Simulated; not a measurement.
`CCC[SiH2]Cl` + `N[BH][SbH2]` → `Cl[SiH2][SbH2]` + `CCCBN`  (redistribution)

Isolated molecules relaxed with PBE0-D4/def2-TZVP; ΔE leaves out vibrations. CCSD(T)/CBS is the MP2 limit (def2-TZVPP, def2-QZVPP) plus CCSD(T) − MP2 in def2-TZVPP, frozen cores. Elements past krypton have def2 core potentials. For Sb outer-core shells are correlated without core-valence functions, which leaves a few kJ/mol of doubt a bond. One conformer a species, not always the lowest.

`CCC[SiH2]Cl`:

Z-matrix (Å, degrees):
```
C
C 1 1.519
H 1 1.094 2 111.1
H 1 1.094 2 111.0 3 -119.6
H 1 1.093 2 111.4 3 120.2
C 2 1.526 1 112.7 3 59.9
H 2 1.096 1 109.5 3 -62.3
H 2 1.095 1 109.6 3 -178.1
Si 6 1.863 2 114.6 1 -179.6
H 6 1.096 2 110.4 1 58.0
H 6 1.098 2 110.3 1 -58.9
Cl 9 2.064 6 109.8 2 -60.7
H 9 1.485 6 111.4 2 57.5
H 9 1.484 6 111.6 2 -179.5
```

`N[BH][SbH2]`:

```xyz
8

N    -0.089   -0.862   -1.065
B    -0.593   -0.418    0.144
Sb   -0.169    1.649    0.925
H     0.548   -0.330   -1.635
H    -0.311   -1.767   -1.448
H    -1.329   -1.134    0.759
H     0.660    1.038    2.287
H     1.282    1.825    0.034
```

`Cl[SiH2][SbH2]`:

Z-matrix (Å, degrees):
```
Si
Sb 1 2.569
Cl 1 2.060 2 113.2
H 1 1.484 2 109.7 3 -120.1
H 1 1.484 2 109.7 3 120.1
H 2 1.707 1 90.3 3 45.6
H 2 1.707 1 90.3 3 -46.1
```

`CCCBN`:

Cartesian coordinates in Å:
```
C 1.721 -0.997 -0.453
C 0.961 -0.456 0.747
C 0.022 0.704 0.400
B -1.232 0.319 -0.469
N -2.488 0.855 -0.203
H 2.343 -0.217 -0.903
H 2.378 -1.823 -0.169
H 1.042 -1.361 -1.227
H 1.681 -0.128 1.505
H 0.389 -1.267 1.211
H 0.598 1.455 -0.164
H -0.294 1.212 1.320
H -1.157 -0.441 -1.397
H -2.663 1.498 0.552
H -3.304 0.646 -0.750
```

```
             level  ΔE (kJ/mol)
   CCSD/def2-TZVPP        -12.9
SCS-MP2/def2-QZVPP        -12.7
```

Problem. What does CCSD(T)/CBS give? (Best estimate.)

Solution. Computed: -15.1 kJ/mol. The listed levels differ from it by 2.2, 2.4 kJ/mol.

Largest T1 diagnostic among the species: 0.014.

In def2-TZVPP, CCSD(T) changes the Hartree–Fock value by +3.9 kJ/mol (the triples alone add +0.8 kJ/mol) and MP2 changes it by +5.0 kJ/mol.

CCSD(T)/CBS has its own doubt, a few kJ/mol and more with outer-core shells, so smaller differences from it don't rank the levels.

Wall-clock times of runs on species here (7 to 15 atoms): PBE0-D4/def2-TZVPP single point (4 runs), 2.5 to 4.4 s each on 2 to 4 threads; MP2/def2-QZVPP single point (4 runs), 15 to 37 s each on 2 to 4 threads; PBE0-D4/def2-TZVP relaxation (4 runs), 22 to 38 s each on 2 to 4 threads; PBE0-D4/def2-TZVP vibrational analysis (2 runs), 87 s to 2.1 min each on 2 threads; CCSD(T)/def2-TZVPP single point (4 runs), 73 s to 13 min each on 2 to 4 threads. They ran on Arm Neoverse V1 or Arm Neoverse V2. The hosts were shared, and the program was a development build.
